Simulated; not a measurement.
La2+, 55 electrons, occupied as [Xe] 6p1 (not the ground configuration).

Method: Dirac Kohn-Sham, PBEsol, spin-unpolarised, spherical densities, point nucleus; open shells fill j = l - 1/2 first; computed with a radial shooting solver on a logarithmic mesh with Libxc functionals.

Energy parts (Ry):
total: -16986.8424
kinetic: 18178.9236
electron-nucleus: -41270.8984
Hartree: 6505.3187
exchange-correlation: -400.1864

Orbitals (lengths in bohr, moments of r in powers of bohr; <r^-3> diverges for s and p1/2):
[
 {"orbital": "1s1/2", "occ.": "2", "eigenvalue (Ry)": "-2845.733", "<r^-3>": "-"},
 {"orbital": "2s1/2", "occ.": "2", "eigenvalue (Ry)": "-453.8684", "<r^-3>": "-"},
 {"orbital": "2p1/2", "occ.": "2", "eigenvalue (Ry)": "-428.1520", "<r^-3>": "-"},
 {"orbital": "2p3/2", "occ.": "4", "eigenvalue (Ry)": "-397.8090", "<r^-3>": "6678"},
 {"orbital": "3s1/2", "occ.": "2", "eigenvalue (Ry)": "-98.00952", "<r^-3>": "-"},
 {"orbital": "3p1/2", "occ.": "2", "eigenvalue (Ry)": "-87.16729", "<r^-3>": "-"},
 {"orbital": "3p3/2", "occ.": "4", "eigenvalue (Ry)": "-81.25437", "<r^-3>": "1335"},
 {"orbital": "3d3/2", "occ.": "4", "eigenvalue (Ry)": "-62.25189", "<r^-3>": "217.9"},
 {"orbital": "3d5/2", "occ.": "6", "eigenvalue (Ry)": "-60.98637", "<r^-3>": "198.9"},
 {"orbital": "4s1/2", "occ.": "2", "eigenvalue (Ry)": "-20.73430", "<r^-3>": "-"},
 {"orbital": "4p1/2", "occ.": "2", "eigenvalue (Ry)": "-16.74553", "<r^-3>": "-"},
 {"orbital": "4p3/2", "occ.": "4", "eigenvalue (Ry)": "-15.48380", "<r^-3>": "285.8"},
 {"orbital": "4d3/2", "occ.": "4", "eigenvalue (Ry)": "-8.94391", "<r^-3>": "38.47"},
 {"orbital": "4d5/2", "occ.": "6", "eigenvalue (Ry)": "-8.72487", "<r^-3>": "34.79"},
 {"orbital": "5s1/2", "occ.": "2", "eigenvalue (Ry)": "-4.02776", "<r^-3>": "-"},
 {"orbital": "5p1/2", "occ.": "2", "eigenvalue (Ry)": "-2.92571", "<r^-3>": "-"},
 {"orbital": "5p3/2", "occ.": "4", "eigenvalue (Ry)": "-2.73181", "<r^-3>": "43.76"},
 {"orbital": "5d3/2", "occ.": "0", "eigenvalue (Ry)": "-1.26173", "<r^-3>": "3.586"},
 {"orbital": "5d5/2", "occ.": "0", "eigenvalue (Ry)": "-1.24158", "<r^-3>": "3.232"},
 {"orbital": "6s1/2", "occ.": "0", "eigenvalue (Ry)": "-1.11008", "<r^-3>": "-"},
 {"orbital": "6p1/2", "occ.": "1", "eigenvalue (Ry)": "-0.85727", "<r^-3>": "-"},
 {"orbital": "6p3/2", "occ.": "0", "eigenvalue (Ry)": "-0.82692", "<r^-3>": "6.937"}
]

The highest occupied level is 6p1/2 at -11.664 eV. The configuration is held as typed, so some empty levels lie below it. Summed over all electrons, <r^2> = 59.36 bohr^2, which gives a Langevin (diamagnetic) susceptibility term of -47 x 10^-6 cm^3/mol. The density falls to 0.001 e/bohr^3 at r = 4.72 bohr.

Cost: the calculation behind this took 0.23 s of wall time on one thread of Arm Neoverse N1. The host was shared, so the time is rough.
